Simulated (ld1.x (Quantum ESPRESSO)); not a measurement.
Scattering properties, PAW potential for H

ld1.x (Quantum ESPRESSO) 7.5 input, shortened:

```
&input
   title='H', zed=1., rel=1, dft='BLYP', iswitch=3,
   config='1s1'
 /
 &inputp
   pseudotype=3, lpaw=.true., tm=.true., lloc=-1, rcloc=0.90,
   nlcc=.false.,
   which_augfun='PSQ', rmatch_augfun_nc=.true.
 /
2
1S  1  0   1.00   0.00  0.90  1.20  0.0
1S  1  0   0.00   0.05  0.90  1.20  0.0
 &test
   configts(1)='1s1'
 /
```

The phase is arctan(r·u′/u) with u = r·R(r), unwrapped; energies in Ry, scanned from -2 to 5 Ry. A pole is an energy at which the radial function vanishes at the test radius. The pseudo phase is shifted by a multiple of π to meet the all-electron one at the reference energy, and phase errors are pseudo minus all-electron; the curves can meet again beyond the range given. Levels narrower than the energy grid can be missing from the lists of poles.

Task: For each channel, where are the poles, and over which energies does the pseudopotential scatter like the atom?

Result:

```tsv
channel	radius (bohr)	reference energy (Ry)	poles, all-electron	poles, pseudo	unbroken range about the reference energy with phases within 0.05 rad	phase error 1 Ry above the reference energy (rad)
s	1.29	-0.48	2.45	2.45	the whole range	-0.000
```

Phases in the s channel:

```csv
E (Ry),all-electron,pseudo
-2.00,0.822,0.821
-1.76,0.741,0.741
-1.52,0.638,0.638
-1.28,0.505,0.505
-1.04,0.333,0.333
-0.80,0.114,0.114
-0.56,-0.143,-0.143
-0.32,-0.413,-0.413
-0.08,-0.661,-0.661
0.16,-0.866,-0.866
0.40,-1.027,-1.027
0.64,-1.152,-1.152
0.88,-1.249,-1.249
1.12,-1.326,-1.326
1.36,-1.388,-1.388
1.60,-1.440,-1.440
1.84,-1.484,-1.484
2.08,-1.522,-1.522
2.32,-1.555,-1.555
2.56,-1.585,-1.585
2.80,-1.611,-1.611
3.04,-1.637,-1.636
3.28,-1.660,-1.660
3.52,-1.682,-1.682
3.76,-1.703,-1.703
4.00,-1.724,-1.724
4.24,-1.745,-1.744
4.48,-1.766,-1.765
4.72,-1.786,-1.785
4.96,-1.808,-1.806
```

The run behind this needed 0.47 s (wall time) on one thread (processor not recorded).
